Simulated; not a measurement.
Spin states of WF5(OH), started from a rough parent molecule geometry. Each multiplicity (1, 3) was relaxed separately from this start (or a copy with other small noise):

```xyz
8

W     -0.1430     0.3049    -0.0767
F     -0.9214     1.8892    -0.3977
F      1.3160     1.1853     0.7030
F      0.7413     0.3986    -1.6874
F     -1.0591     0.2728     1.5715
F     -1.6231    -0.5464    -0.8833
O      0.6279    -1.3195     0.3066
H      1.0613    -2.1849     0.4639
```

Charge 0. Energies are electronic, without zero-point terms. Runs at multiplicity 5 are not shown (unconverged, doubtful or too high), so this orders the listed states alone. The multiplicity alone is fixed; the spatial state is the one that the search reached.

Give the order of the spin states from PBE0/def2-TZVP with def2 ECPs (unrestricted).

Singlet < triplet. The singlet lies lowest; the triplet follows 80.0 kcal/mol above it.

```
state    ΔE (kcal/mol)  <S²>  point group                                                                               bonding  Hessian
-------  -------------  ----  -----------  ------------------------------------------------------------------------------------  -------
singlet            0.0  0.00           Cs                                           same bonds, octahedral, trans F/F, F/F, F/O  minimum
triplet           80.0  2.00           Cs  same bonds, six-coordinate with largest angles of 178° and 176°, trans F/F, F/F, F/O  minimum
```

- singlet: distances W1–F2 1.844 Å, W1–F3 1.845 Å, W1–F4 1.851 Å, W1–F5 1.840 Å, W1–F6 1.845 Å, W1–O7 1.830 Å; angles at W1 86, 88, 88, 89, 89, 89, 91, 91, 91, 92, 92, 93, 175, 175, 178°.
- triplet: distances W1–F2 1.848 Å, W1–F3 1.905 Å, W1–F4 1.837 Å, W1–F5 1.837 Å, W1–F6 1.884 Å, W1–O7 2.258 Å; angles at W1 76, 76, 83, 89, 89, 89, 91, 91, 94, 95, 104, 104, 152, 176, 178°.

Spin–orbit coupling is left out, which matters for heavy atoms.
